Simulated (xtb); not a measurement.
O4Ru, charge -1, doublet, geometry from GFN2-xTB (such geometries of metal compounds can be far from the true shape) (the multiplicity is a formal guess), atoms displaced at random by about 0.06 Å a coordinate; GFN2-xTB run with xtb 6.7.1.

This input is right and runs as meant.

xtb was given this input:
```
$ xtb mol.xyz --gfn 2 --chrg -1 --uhf 1 --ohess --json

# file mol.xyz
5

Ru    -0.05403385     0.04102643    -0.11773638
O      1.20630053     0.80242833    -0.80665017
O      0.76172911    -0.93159405     0.99809705
O     -1.01244095    -1.15079686    -0.71507263
O     -0.96918494     1.30497311     0.47754181
```

It converges to -19.51410 Eh.

Edit:
```diff
-$ xtb mol.xyz --gfn 2 --chrg -1 --uhf 1 --ohess --json
+$ xtb mol.xyz --gfn 3 --chrg -1 --uhf 1 --ohess --json
```

### Question
What does the program do after this edit?

### Answer
--gfn 3 names no method. The program accepts it and gives the same energy as the correct input, -19.51410 Eh, so here the slip does no harm.

Edit:
```diff
-$ xtb mol.xyz --gfn 2 --chrg -1 --uhf 1 --ohess --json
+$ xtb mol.xyz --gfn 2 --chrg -1 --uhf 1 --ohess --gnf2 --json
```

### Question
What does the program do after this edit?

### Answer
An option is misspelt. The program ignores the option; the run is otherwise unchanged.

Edit:
```diff
-$ xtb mol.xyz --gfn 2 --chrg -1 --uhf 1 --ohess --json
+$ xtb mol.xyz --gfn 2 --chrg -1 --uhf 1 --ohess --alpb tfh --json
```

### Question
Predict the outcome of the edited job.

### Answer
The solvent name is misspelt. The program stops before any SCF cycle: `-1- solv_model_loadInternalParam: solvent: 'tfh' is not parametrized`.
